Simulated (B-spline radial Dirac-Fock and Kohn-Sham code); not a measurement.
X-ray scattering factor of Hs⁷¹⁺

System: Hs⁷¹⁺ in the configuration [Kr] 4d1 (predicted ground configuration).

The run's input, task.json:

```json
{"items": [{
  "Z": 108,
  "q": 71,
  "cfg": [[1, 0, 2], [2, 0, 2], [2, 1, 6], [3, 0, 2], [3, 1, 6], [3, 2, 10], [4, 0, 2], [4, 1, 6], [4, 2, 1]],
  "A": 269,
  "rrms": 5.9666,
  "do": ["scatter"],
  "s": [0.0, 0.05, 0.1, 0.15, 0.2, 0.25, 0.3, 0.35, 0.4, 0.45, 0.5, 0.6, 0.7, 0.8, 0.9, 1.0, 1.1, 1.2, 1.4, 1.6, 1.8, 2.0, 2.5, 3.0, 3.5, 4.0, 5.0, 6.0],
  "pz": [0, 0.1, 0.2, 0.3, 0.4, 0.5, 0.6, 0.8, 1.0, 1.2, 1.4, 1.6, 1.8, 2.0, 2.5, 3.0, 4.0, 5.0, 7.0, 10.0, 15.0, 20.0, 30.0, 40.0, 60.0, 100.0],
  "hv_scatter": [5000, 8047.8, 10000, 17479.3, 30000, 50000, 100000, 200000]
}]}
```

Command: `python xray_run.py task.json out`

The computed values come from a radial B-spline solver: relativistic Hartree-Fock (Dirac-Fock) wave functions, averaged over the configuration. f₀ is the Fourier transform of the spherical electron density, S the Waller-Hartree incoherent function, and s = sin θ/λ. The electron scattering factor follows from the Mott-Bethe formula f_e = 0.023934 Å⁻¹·(Z − f₀)/s².

```tsv
s (Å⁻¹)	f₀	S	f_e (Å)
0	37.000	0.000	–
0.05	36.984	0.016	679.879
0.1	36.936	0.063	170.085
0.15	36.856	0.141	75.678
0.2	36.745	0.250	42.636
0.25	36.602	0.388	27.341
0.3	36.430	0.554	19.033
0.35	36.228	0.747	14.023
0.4	35.997	0.966	10.771
0.45	35.739	1.208	8.541
0.5	35.455	1.472	6.945
0.6	34.811	2.058	4.866
0.7	34.078	2.708	3.611
0.8	33.267	3.406	2.795
0.9	32.391	4.138	2.234
1	31.463	4.891	1.832
1.1	30.496	5.654	1.533
1.2	29.503	6.418	1.305
1.4	27.487	7.925	0.983
1.6	25.498	9.381	0.771
1.8	23.604	10.770	0.623
2	21.846	12.088	0.516
2.5	18.159	15.027	0.344
3	15.388	17.432	0.246
3.5	13.235	19.395	0.185
4	11.449	21.079	0.144
5	8.614	23.975	0.095
6	6.725	26.370	0.067
```

f₀ starts at the number of electrons, 37, and has fallen to half at s ≈ 2.45 Å⁻¹. The sum of ⟨r²⟩ over the electrons is 0.8713 bohr². For an ion f_e diverges as s goes to zero, because of the net charge.
